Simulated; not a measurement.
Input (CCSD(T)/def2-TZVPPD): A basis named .json is the Basis Set Exchange file of that set.

Input:
```yaml
crystal:
  periodic: [false, false, false]
  atoms:
    - {symbol: B, position_ang: [-0.78702165, -0.07364242, -0.22743034]}
    - {symbol: N, position_ang: [0.62685766, -0.01379380, 0.05455992]}
    - {symbol: H, position_ang: [-1.46393857, -0.58590109, 0.67348775]}
    - {symbol: H, position_ang: [-1.34791632, 1.02958718, -0.25110516]}
    - {symbol: H, position_ang: [1.02167315, 0.43014852, 0.87977821]}
    - {symbol: H, position_ang: [1.33728634, -0.40906593, -0.54692852]}
basis:
  gaussian:
    orbitals: def2-TZVPPD.json
magnetization: {spin_polarized: true, initial_magnetization: 2}
correlation: {method: ccsd_t, electrons: outside_noble_gas}
```

End of the output:

```
WARN dft: RAYON_NUM_THREADS=1 ignored (pool sized by the plan → 1); use --threads N
Functional definition: HF
integrals: 0.49 GiB planned
814 factors; integrals over basis functions are off by at most 9.0e-4 eV
mean field: 0.34 GiB planned
mean field evaluation 1: about -2212.0672 eV, gradient 1.9e1 eV
mean field evaluation 2: about -2212.0677 eV, gradient 1.9e1 eV
mean field evaluation 4: about -2214.1274 eV, gradient 2.6e0 eV
mean field evaluation 8: about -2214.3230 eV, gradient 3.8e-1 eV
mean field evaluation 16: about -2213.7051 eV, gradient 9.8e0 eV
mean field evaluation 32: about -2211.3870 eV, gradient 1.8e-1 eV
mean field evaluation 64: about -2211.3869 eV, gradient 1.2e-3 eV
mean field -2214.33611511 eV, -81.3753512994 hartree, gradient 2.3e-6 eV, S^2 2.022548; 1 other end points of the search recorded, 0 dependent functions left out
determinant -2214.33611511 eV, -81.3753512994 hartree, with singles and doubles -2223.67294680 eV, -81.7184735353 hartree
determinant -2211.38688783 eV, -81.2669691960 hartree, with singles and doubles -2220.30380623 eV, -81.5946599028 hartree
2 core orbitals not correlated
reference -2214.33611511 eV, -81.3753512994 hartree; 7, 5 occupied and 133, 135 virtual orbitals, 814 factors
second order -8.27820741 eV of doubles, -0.00000000 eV of singles
coupled cluster: 1.28 GiB planned
cycle   1  -9.19349033 eV  change   -7.3e-1 eV  update   2.6e-2
cycle   2  -9.21613717 eV  change   -2.3e-2 eV  update   9.2e-3
cycle   3  -9.22440223 eV  change   -8.3e-3 eV  update   4.7e-3
cycle   4  -9.22751876 eV  change   -3.1e-3 eV  update   2.8e-3
cycle   5  -9.23204054 eV  change   -4.5e-3 eV  update   1.6e-3
cycle   6  -9.23366498 eV  change   -1.6e-3 eV  update   7.8e-4
cycle   7  -9.23410869 eV  change   -4.4e-4 eV  update   2.2e-4
cycle   8  -9.23421411 eV  change   -1.1e-4 eV  update   8.6e-5
cycle   9  -9.23419098 eV  change    2.3e-5 eV  update   2.6e-5
cycle  10  -9.23418808 eV  change    2.9e-6 eV  update   1.0e-5
perturbative correction -0.35101755 eV, -0.0128996569 hartree
Total energy: -2223.92132074 eV, -81.7276011092 hartree
```
